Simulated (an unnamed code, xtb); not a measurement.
## Relative energy of two isomers of C6H14O

Structure a: `CC[C@@H](C)[C@H](C)O`, a singlet. Structure b: `CCC[C@H](O)CC`, a singlet. Both are isolated molecules in the gas phase, relaxed with PBE-D3(BJ)/def2-SVP, each in the lowest conformer that the search found.

a (Å):

```xyz
21

C    -1.8460    2.4707    0.7352
C    -0.6763    1.9403   -0.0959
C    -0.2517    0.5033    0.2519
C    -1.3397   -0.5360   -0.0446
C     1.0983    0.1350   -0.4011
C     1.0687    0.0317   -1.9272
O     1.5075   -1.0988    0.1875
H    -1.6172    2.4313    1.8209
H    -2.7712    1.8819    0.5711
H    -2.0778    3.5244    0.4802
H    -0.9387    1.9953   -1.1763
H     0.1999    2.6133    0.0372
H    -0.0444    0.4687    1.3459
H    -2.2247   -0.3939    0.6062
H    -0.9469   -1.5560    0.1313
H    -1.6896   -0.4741   -1.0967
H     1.8190    0.9475   -0.1245
H     0.7586    0.9857   -2.3992
H     0.3755   -0.7666   -2.2597
H     2.0794   -0.2113   -2.3189
H     2.3045   -1.3948   -0.2877
```

b (Å):

| atom | x (Å) | y (Å) | z (Å) |
| --- | --- | --- | --- |
| C | -0.4692 | -1.1298 | 3.1031 |
| C | -0.6933 | -0.1907 | 1.9184 |
| C | 0.1004 | -0.5885 | 0.6708 |
| C | -0.1715 | 0.3097 | -0.5363 |
| C | 0.7186 | 0.0038 | -1.7558 |
| C | 0.5345 | -1.3983 | -2.3383 |
| O | -1.5571 | 0.1631 | -0.8562 |
| H | 0.5997 | -1.1591 | 3.4035 |
| H | -0.7677 | -2.1698 | 2.8539 |
| H | -1.0564 | -0.8190 | 3.9909 |
| H | -1.7692 | -0.1608 | 1.6475 |
| H | -0.4224 | 0.8502 | 2.2057 |
| H | -0.1496 | -1.6365 | 0.3958 |
| H | 1.1912 | -0.5700 | 0.8874 |
| H | 0.0383 | 1.3651 | -0.2234 |
| H | -1.7569 | 0.7946 | -1.5708 |
| H | 1.7801 | 0.1794 | -1.4744 |
| H | 0.4908 | 0.7631 | -2.5387 |
| H | 0.9014 | -2.1845 | -1.6482 |
| H | 1.0809 | -1.5147 | -3.2953 |
| H | -0.5404 | -1.5941 | -2.5248 |

Energies in hartree; the thermal terms are from GFN2-xTB frequencies at re-optimised GFN2-xTB minima (ideal gas, soft modes damped towards free rotors, one conformer each, 298.15 K, 1 atm) and include the zero-point energy:

|  | a | b |
| --- | --- | --- |
| E, CCSD(T)/def2-SVP | −311.174052 | −311.174117 |
| E, MP2/def2-SVP | −311.053830 | −311.053413 |
| E, MP2/def2-TZVPP | −311.642349 | −311.640744 |
| zero-point energy | 0.190314 | 0.190610 |
| H(298 K) − E | 0.200742 | 0.201027 |
| G(298 K) − E | 0.156751 | 0.156579 |

Question: Correct the CCSD(T) difference for the basis set by the MP2 change, then work out ΔE, ΔE₀, ΔH and ΔG for a → b in kJ/mol (1 Eh = 2625.50 kJ/mol) and the equilibrium ratio [b]/[a].

Answer: 1. Differences b − a: CCSD(T) −0.000065, MP2 in the small set +0.000417, MP2 in the large set +0.001605 Eh.
2. ΔE = −0.000065 + (+0.001605 − (+0.000417)) = +0.001123 Eh = +2.95 kJ/mol.
3. ΔE₀ = ΔE + ΔZPE = +0.001123 + (+0.000296) Eh = +3.73 kJ/mol.
4. ΔH = ΔE + (+0.000285) Eh = +3.70 kJ/mol.
5. ΔG = ΔE + (−0.000172) Eh = +2.50 kJ/mol, so ΔS = (ΔH − ΔG)/T = +4.0 J/(mol K).
6. kT = 0.9442 mEh, so K = [b]/[a] = exp(−ΔG/kT) = exp(−1.01) ≈ 0.37.

The two are too close for this level to say which is favoured. An error of 4 kJ/mol in ΔG would change K by a factor of 5. Mirror images and further conformers aren't counted.

As drawn, both hold the same kinds of bond in the same numbers. Structure a has 3 methyl groups, b 2.

Other levels gave ΔE = +1.5 (GFN2-xTB); −7.4 (HF/STO-3G, GFN2-xTB geometries); 0.0 (r2SCAN-D4/def2-SVP, GFN2-xTB geometries); −1.4 (PBE-D3(BJ)/def2-SVP); −8.2 (HF/def2-SVP); +1.1 (MP2/def2-SVP); −0.2 (CCSD(T)/def2-SVP) kJ/mol. The correlated steps freeze 7 core orbitals. Programs: unnamed code, xtb 6.7.1.

Wall time of the runs with 21 atoms in the input: unnamed code (10 runs), 0.34 to 47 s each. They ran on 4 threads of Intel Xeon Platinum 8259CL (Skylake/Cascade Lake). The hosts were shared, and the unnamed code was a development build.
